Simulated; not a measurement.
Results of a calculation; reference values are marked as such.
Kinetic energies: the exact non-interacting value of the Kohn-Sham orbitals and orbital-free approximations, in hartree. Species: Ru26+ [Ar]; Mg2+ [Ne]; Fr4+ [Hg] 6p3; Ra9+ [Xe] 4f14 5d10 6s1. Level of theory: non-relativistic Kohn-Sham, PBE, spin-polarised, spherical densities, point nucleus (a radial shooting solver on a logarithmic mesh with Libxc functionals). Every spin shell is full or empty, so the densities are truly spherical. Functionals are evaluated on that one density, not self-consistently.

\begin{tabular}{lrrrr}
functional & Ru26+ & Mg2+ & Fr4+ & Ra9+ \\ \hline
exact & 3997.37 & 198.777 & 22471.4 & 23075.4 \\
Thomas-Fermi & 3728.9 & 183.06 & 21465 & 22046 \\
von Weizsacker & 1969.7 & 132.44 & 7735.1 & 7919.9 \\
TF + vW & 5698.6 & 315.50 & 29200 & 29966 \\
TF + vW/9 & 3947.7 & 197.77 & 22325 & 22926 \\
TF + vW/5 & 4122.8 & 209.55 & 23012 & 23630 \\
LC94 & 3977.3 & 198.98 & 22480 & 23086 \\
APBEK & 3980.4 & 199.24 & 22485 & 23090 \\
revAPBEK & 3990.1 & 200.09 & 22515 & 23121 \\
Thakkar & 3959.3 & 198.77 & 22295 & 22894 \\
Pearson & 3928.6 & 194.85 & 22292 & 22892 \\
LKT & 4918.3 & 267.32 & 25940 & 26628 \\
PG1 & 4726.4 & 254.92 & 25174 & 25844 \\
DePristo-Kress & 3974.9 & 198.78 & 22430 & 23034 \\
Ernzerhof & 3966.0 & 199.46 & 22370 & 22972 \\
\end{tabular}

Run times: 4 timed runs behind this took 0.1 to 0.29 s of wall time each, on one thread (processor not recorded).
